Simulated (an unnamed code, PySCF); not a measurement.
C₆H₈, triplet, at a GFN2-xTB geometry (a higher spin typed on purpose: for a closed-shell molecule this is an excited state). Base run: PySCF with MP2/STO-3G.

PySCF was given this input:
```python
from pyscf import gto, scf, mp

mol = gto.Mole()
mol.atom = '''
    C     0.292050   -1.333735    0.376111
    C     1.385967   -0.464870    0.081585
    C     1.169476    0.837890   -0.271901
    C    -0.156972    1.353452   -0.386171
    C    -1.293358    0.418632   -0.411646
    C    -1.046980   -0.760253    0.585942
    H     0.426433   -2.401515    0.338266
    H     2.388965   -0.863115    0.117107
    H     2.001637    1.504016   -0.444096
    H    -0.327706    2.415926   -0.345619
    H    -1.397169   -0.041959   -1.402490
    H    -2.233030    0.923845   -0.178853
    H    -1.827635   -1.516585    0.481270
    H    -1.132584   -0.327311    1.590893
'''
mol.basis = 'sto-3g'
mol.charge = 0
mol.spin = 2
mol.verbose = 4
mol.build()

mf = scf.UHF(mol)
mf.kernel()

pt = mp.MP2(mf)
pt.kernel()
print('E(MP2) = %.10f' % pt.e_tot)
```

The same geometry, method and basis name were run in the unnamed code and PySCF, at each program's defaults and at the settings that a row names. The base is PySCF at its defaults. Differences at the defaults can come from grids, fitting, cores and function types together. The rows with settings made alike still differ; the cause (another SCF solution, basis table, core potential or functional code) wasn't traced.

```json
[
 {"code and settings": "PySCF, defaults (exact integrals, spherical functions, all electrons correlated)", "ΔE vs base (mEh)": "0.000", "basis functions": "38", "E (Eh)": "-229.27772", "SCF cycles": "11", "SCF-reference dipole (D)": "0.22", "outcome": "converged"},
 {"code and settings": "unnamed code, defaults (factorised integrals, spherical functions, frozen core)", "ΔE vs base (mEh)": "21.709", "basis functions": "38", "E (Eh)": "-229.25601", "SCF cycles": "-", "SCF-reference dipole (D)": "-", "outcome": "another SCF solution"},
 {"code and settings": "PySCF, frozen core", "ΔE vs base (mEh)": "2.745", "basis functions": "38", "E (Eh)": "-229.27497", "SCF cycles": "11", "SCF-reference dipole (D)": "0.22", "outcome": "converged"},
 {"code and settings": "unnamed code, high accuracy, frozen core", "ΔE vs base (mEh)": "21.662", "basis functions": "38", "E (Eh)": "-229.25606", "SCF cycles": "-", "SCF-reference dipole (D)": "-", "outcome": "another SCF solution"}
]
```

A guess, shift, damping, solver or small numerical setting can't move a converged solution much, so rows marked as another SCF solution ended in a different state.

Open shells are given as the SCF converged; they aren't shown to be the lowest states, and a large step between rows can be another state.
